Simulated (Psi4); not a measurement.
C2Cl2O2Pt, triplet, at a GFN2-xTB geometry (such geometries of metal compounds can be far from the true shape) (the multiplicity is a formal guess) (core potentials on Pt); HF/def2-SVPD (Psi4).

Here is a job for Psi4.
```
memory 2 GB

molecule {
0 3
Pt    0.15916785   -0.04136795    0.24333442
Cl    1.04635049   -0.39351998   -1.99947113
Cl   -2.16722354    0.68483650    0.28589021
O     1.12314402    2.85577574    0.23180675
C     0.83665495    1.76480619    0.34373664
O    -0.69121357   -2.96803509    0.42852475
C    -0.30593730   -1.90274047    0.46761986
}

set {
  basis def2-svpd
  reference uhf
}

energy('scf')
print_variables()
```

Question: Write the output that Psi4 gives for this input, abridged.

Answer: 
```
   => Loading Basis Set <=

    Name: DEF2-SVPD
    Role: ORBITAL
    Keyword: BASIS

    !!!  WARNING: ECP capability is in beta. Please check occupations closely.  !!!

         ---------------------------------------------------------
                                   SCF
               by Justin Turney, Rob Parrish, Andy Simmonett
                          and Daniel G. A. Smith
                              UHF Reference
         ---------------------------------------------------------

  ==> Geometry <==

    Molecular point group: c1
    Full point group: C1

    Geometry (in Angstrom), charge = 0, multiplicity = 3:

       Center              X                  Y                   Z               Mass
    ------------   -----------------  -----------------  -----------------  -----------------
         PT           0.143231711270    -0.037226126551     0.218971388912   194.964791700000
         CL           1.030414351270    -0.389378156551    -2.023834161088    34.968852682000
         CL          -2.183159678730     0.688978323449     0.261527178912    34.968852682000
         O            1.107207881270     2.859917563449     0.207443718912    15.994914619570
         C            0.820718811270     1.768948013449     0.319373608912    12.000000000000
         O           -0.707149708730    -2.963893266551     0.404161718912    15.994914619570
         C           -0.321873438730    -1.898598646551     0.443256828912    12.000000000000

  Running in c1 symmetry.

  Rotational constants: A =      0.04274  B =      0.03450  C =      0.02484 [cm^-1]
  Rotational constants: A =   1281.45788  B =   1034.17283  C =    744.59696 [MHz]
  Nuclear repulsion =  485.543386824647314

  Charge       = 0
  Multiplicity = 3
  Electrons    = 80
  Nalpha       = 41
  Nbeta        = 39

  ==> Algorithm <==

  SCF Algorithm Type is DF.
  DIIS enabled.
  MOM disabled.
  Fractional occupation disabled.
  Guess Type is SAD.
  Energy threshold   = 1.00e-06
  Density threshold  = 1.00e-06
  Integral threshold = 1.00e-12

  ==> Primary Basis <==

  Basis Set: DEF2-SVPD
    Blend: DEF2-SVPD
    Number of shells: 69
    Number of basis functions: 175
    Number of Cartesian functions: 192
    Spherical Harmonics?: true
    Max angular momentum: 3

  Core potential: DEF2-SVPD
    Number of shells: 4
    Number of ECP primitives: 10
    Number of ECP core electrons: 60
    Max angular momentum: 3

   => Loading Basis Set <=

    Name: (DEF2-SVPD AUX)
    Role: JKFIT
[...]
   @DF-UHF iter  12: -1262.46777419305272   -1.15344e-06   1.27766e-06 DIIS
   @DF-UHF iter  13: -1262.46777435310401   -1.60051e-07   4.80203e-07 DIIS
  Energy and wave function converged.

  ==> Post-Iterations <==

   @Spin Contamination Metric:   2.745213623E-02
   @S^2 Expected:                2.000000000E+00
   @S^2 Observed:                2.027452136E+00
   @S   Expected:                1.000000000E+00
   @S   Observed:                1.000000000E+00

    Orbital Energies [Eh]
    ---------------------

    Alpha Occupied:

[...]
    Alpha Virtual:

[...]
    Beta Occupied:

[...]
    Beta Virtual:

[...]
     175A    283.022108

    Final Occupation by Irrep:
              A
    DOCC [    39 ]
    SOCC [     2 ]
    NA   [    41 ]
    NB   [    39 ]

  @DF-UHF Final Energy: -1262.46777435310401

   => Energetics <=

    Nuclear Repulsion Energy =            485.5433868246473139
    One-Electron Energy =               -2751.7181900350824435
    Two-Electron Energy =                1003.7070288573310108
    Total Energy =                      -1262.4677743531042324

  UHF NO Occupations:
  HONO-2 :   39  A 1.9962564
  HONO-1 :   40  A 1.0000000
  HONO-0 :   41  A 1.0000000
  LUNO+0 :   42  A 0.0037436
  LUNO+1 :   43  A 0.0032146
  LUNO+2 :   44  A 0.0028431
  LUNO+3 :   45  A 0.0019616

Computation Completed

Properties will be evaluated at   0.000000,   0.000000,   0.000000 [a0]

Properties computed using the SCF density matrix

 Multipole Moments:

 ------------------------------------------------------------------------------------
     Multipole            Electronic (a.u.)      Nuclear  (a.u.)        Total (a.u.)
 ------------------------------------------------------------------------------------

 L = 1.  Multiply by 2.5417464519 to convert [e a0] to [Debye]
 Dipole X            :         21.6055048          -20.4562138            1.1492910
 Dipole Y            :         -5.6152988            5.3165992           -0.2986996
 Dipole Z            :         33.0303001          -31.2732809            1.7570192
 Magnitude           :                                                    2.1206621

 ------------------------------------------------------------------------------------

  Variable Map:
  ----------------------------------------------------------------------------
[...]
  Array Variable Map:
  ----------------------------------------------------------------------------
[...]
[...]
```
